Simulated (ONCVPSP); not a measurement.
## PBE ONCV dataset for cobalt, scalar-relativistic all-electron reference.

- Element: cobalt (Co)
- Generator: ONCVPSP 4.0.1
- Type: optimised norm-conserving Vanderbilt (ONCV)
- Functional: PBE
- Relativity: scalar-relativistic
- Frozen core: [Ne]
- Valence charge: 17
- Reference configuration: 3s2 3p6 3d7 4s1.75 4p0.25
- Partial waves: 3s+4s: rc 1.10 bohr, ncon 4, nbas 8, qcut 11.5 1/bohr, 3 projectors, debl 1.1 Ha; 3p+4p: rc 1.40 bohr, ncon 3, nbas 8, qcut 10.8 1/bohr, 2 projectors; 3d: rc 0.85 bohr, ncon 3, nbas 6, qcut 11.5 1/bohr, 2 projectors, debl 2.6 Ha
- Local potential: polynomial inside 0.70 bohr (lpopt 5, dvloc0 0 Ha)
- Core correction: Teter function, fcfact 5.75, rcfact 1.15

All-electron outer shells of the reference configuration (PBE, scalar-relativistic, ld1.x):

```json
{"shell": "2s", "level (eV)": "-899.48", "outermost node (bohr)": "0.08", "outermost maximum (bohr)": "0.21"}
{"shell": "2p", "level (eV)": "-770.42", "outermost node (bohr)": "–", "outermost maximum (bohr)": "0.17"}
{"shell": "3s", "level (eV)": "-102.91", "outermost node (bohr)": "0.31", "outermost maximum (bohr)": "0.66"}
{"shell": "3p", "level (eV)": "-66.14", "outermost node (bohr)": "0.28", "outermost maximum (bohr)": "0.68"}
{"shell": "3d", "level (eV)": "-8.69", "outermost node (bohr)": "–", "outermost maximum (bohr)": "0.66"}
{"shell": "4s", "level (eV)": "-5.79", "outermost node (bohr)": "0.96", "outermost maximum (bohr)": "2.32"}
{"shell": "4p", "level (eV)": "-1.52", "outermost node (bohr)": "1.05", "outermost maximum (bohr)": "3.21"}
```

What the tests gave:

- Ghost test: no bound ghost flagged; GHOST(+) flags only above 600 eV
- Configuration tests: 1 of 4 tests not solved or not reliable
- rms error of d²Exc/dni dnj: 1.30 mHa without and 1.14 mHa with the model core

Generation and tests took about 3.4 s on one core of a shared server CPU.
